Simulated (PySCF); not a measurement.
This PySCF input asks for the NMR shieldings of SMILES C#CCCOBCl, C4H6BClO; the geometry comes from GFN2-xTB.

```python
import basis_set_exchange as bse
import numpy as np
from pyscf import gto, dft
from pyscf.prop import nmr

atoms = """
C    -2.090084    2.017045   -0.927854
C    -1.610091    1.107586   -0.316825
C    -1.013734    0.010075    0.416115
C     0.414297   -0.260216   -0.073324
O     0.946575   -1.381890    0.610580
B     1.947208   -1.394763    1.463696
Cl    2.848388    0.031408    1.886216
H    -2.521168    2.812800   -1.457750
H    -0.991243    0.253981    1.482149
H    -1.618292   -0.891200    0.281718
H     0.403982   -0.508425   -1.140088
H     1.042902    0.623056    0.086249
H     2.236871   -2.418972    1.949409
"""
names = dict.fromkeys(["C", "O", "B", "Cl", "H"], "pcSseg-1")
basis = {el: gto.basis.parse(bse.get_basis(n, elements=[el], fmt="nwchem")) for el, n in names.items()}
mol = gto.M(atom=atoms, basis=basis, charge=0, verbose=0)
mf = dft.RKS(mol, xc="PBE0")
mf.grids.level = 2
mf.grids.alignment = dft.numint.BLKSIZE   # the property module wants whole blocks of grid points
mf.conv_tol = 1e-9
mf.kernel()

calc = nmr.RKS(mf)   # GIAO
C = mf.mo_coeff
Co = C[:, mf.mo_occ > 0]
resp = mf.gen_response(singlet=True, hermi=2)
def vind(x):   # induced exchange potential for any number of trial vectors
    d = np.einsum("pi,xij,qj->xpq", C, 2 * x.reshape(-1, C.shape[1], Co.shape[1]), Co, optimize=True)
    return np.einsum("xpq,pi,qj->xij", resp(d - d.transpose(0, 2, 1)), C, Co, optimize=True).ravel()
mo1, _ = nmr.rhf.solve_mo1(calc, with_cphf=vind)
sigma = calc.kernel(mo1)
for i, s in enumerate(sigma):   # ppm
    print("%2d %-2s %9.2f" % (i, mol.atom_pure_symbol(i), np.trace(s) / 3))
```

Q: Give the expected output.

A: 
```
 0 C     109.40
 1 C     103.72
 2 C     162.95
 3 C     118.91
 4 O     136.06
 5 B      66.40
 6 Cl    802.81
 7 H      30.27
 8 H      29.26
 9 H      28.85
10 H      27.55
11 H      26.62
12 H      26.62
```

These numbers come from an equivalent density-fitted implementation of the same equations, which agrees with the script to about 0.01 ppm for H and up to a few tenths of a ppm for heavy atoms, so last digits may differ.

Size and cost of the density-fitted run: 156 basis functions, 31 s wall time on 1 thread of an Arm Neoverse N1, shared host; peak memory 0.72 GiB.
